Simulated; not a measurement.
`CN(C)BN` + H₂ → `BN(C)C` + NH₃ at 500 K and 1 bar (hydrogenolysis of a B–N bond).

Program: an electronic-structure code. Geometries: PBE0-D4/def2-TZVP. ΔE: electronic, gas phase. CBS: MP2 limit from def2 TZ/QZ plus the TZ coupled-cluster correction, frozen cores. This one scheme is used for every species. One conformer a species, not always the lowest.

| species | CCSD(T)/CBS energy (Eh) | H − E (kJ/mol) | S (J/(mol·K)) |
| --- | --- | --- | --- |
| `CN(C)BN` | -215.79289 | 371.5 | 407.0 |
| H₂ | -1.17544 | 41.0 | 145.5 |
| `BN(C)C` | -160.43703 | 313.8 | 344.6 |
| NH₃ | -56.50880 | 108.2 | 211.8 |

H − E and S are ideal-gas, rigid-rotor, harmonic terms from PBE0-D4/def2-TZVP, for one conformer and one mirror image of each species. For small species the MP2-based limit differs from directly extrapolated CCSD(T) by up to some mEh (0.8 for H₂); such offsets cancel only in part. 1 Eh = 2625.50 kJ/mol, R = 8.31446 J/(mol·K).

**Question.** By hand: ΔE, ΔH, ΔS and ΔG.

**Answer.** ΔE = (-160.43703) + (-56.50880) − (-215.79289) − (-1.17544) = 0.02250 Eh = 59.1 kJ/mol. Δ(H − E) = 313.8 + 108.2 − 371.5 − 41.0 = 9.5, so ΔH = 68.6 kJ/mol. ΔS = 344.6 + 211.8 − 407.0 − 145.5 = 3.9 J/(mol·K). ΔG = 68.6 − 500 × (3.9)/1000 = 66.6 kJ/mol.

**Question.** By hand: the equilibrium constant, and the temperature at which ΔG would vanish if ΔH and ΔS stayed fixed.

**Answer.** log₁₀ K = −ΔG/(RT ln 10) = -7.0. ΔG = 0 at ΔH/ΔS = 17590 K, far beyond where these terms or the molecules hold.

The number of gas molecules stays the same, so ΔS is small and ΔH decides. A doubt of 5 kJ/mol in ΔE shifts log₁₀ K by 0.5 here. Other conformers and mirror images would add mixing entropy, several J/(mol·K) or more a flexible species. Modes under 60 cm⁻¹, often nearly free rotors, make the harmonic entropy too high. These are equilibria of isolated gas molecules and say nothing of rates. Largest T1 diagnostic: 0.012 (customary marks: 0.02 for closed shells, 0.045 for open ones).

Wall times of runs on species here (2 to 14 atoms): PBE0-D4/def2-TZVP relaxation (4 runs), 0.15 to 40 s each; PBE0-D4/def2-TZVP vibrational analysis (4 runs), 0.15 s to 5 min each. They ran on 2 to 4 threads of AMD EPYC 7R13 (where recorded). Some hosts were shared, so the times are rough. The program was a development build.
